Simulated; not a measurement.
Reactions of H8OSSi3, SMILES `O[SiH](S)[SiH2][SiH3]`.

Calculated with an electronic-structure code (gas phase, PBE0-D4/def2-TZVP geometries, no zero-point term in ΔE). CBS: MP2 limit from def2 TZ/QZ plus the TZ coupled-cluster correction, frozen cores. This one scheme is used for every species. For Ge outer-core shells are correlated without core-valence functions, which leaves a few kJ/mol of doubt a bond. Scalar relativity is left out up to krypton. Each species was taken in one conformer, which may not be the lowest.

Question: Order these by ΔE at CCSD(T)/CBS, lowest first. (Best estimate.)
A. `O[SiH](S)[SiH2][SiH3]` + NH₃ → `N[SiH2][SiH](O)S` + SiH₄
B. `O[SiH](S)[SiH2][SiH3]` + `OC1=CS1` → `[SiH3]OC1=CS1` + `O[SiH]([SiH3])S`
C. `O[SiH](S)[SiH2][SiH3]` + H₂O → `O[SiH2][SiH](O)S` + SiH₄
D. `O[SiH](S)[SiH2][SiH3]` → `O[SiH]` + `[SiH3][SiH2]S`
E. `O[SiH](S)[SiH2][SiH3]` → `O[Si]S` + `[SiH3][SiH3]`
F. `O[SiH](S)[SiH2][SiH3]` + `C=O` → `O=C[SiH](O)S` + `[SiH3][SiH3]`
G. `O[SiH](S)[SiH2][SiH3]` + H₂ → `[SiH3][SiH3]` + `O[SiH2]S`
H. `O[SiH](S)[SiH2][SiH3]` + `S[CH2][GeH3]` → `[SiH3]S[CH2][GeH3]` + `O[SiH]([SiH3])S`

Answer: B (-20.1 kcal/mol), C (-17.1 kcal/mol), H (-11.3 kcal/mol), A (-7.5 kcal/mol), G (-4.6 kcal/mol), F (+2.3 kcal/mol), E (+34.3 kcal/mol), D (+47.7 kcal/mol).

Largest T1 diagnostic: 0.016, for `O[SiH]`.

Wall-clock times of runs on species here (2 to 13 atoms): PBE0-D4/def2-TZVP relaxation (19 runs), 0.15 s to 1.8 min each; PBE0-D4/def2-TZVP vibrational analysis (15 runs), 0.15 s to 3.5 min each. They ran on 2 to 4 threads of various AMD EPYC, Arm Neoverse and Intel Xeon processors (where recorded). Some hosts were shared with other jobs. The program was a development build.
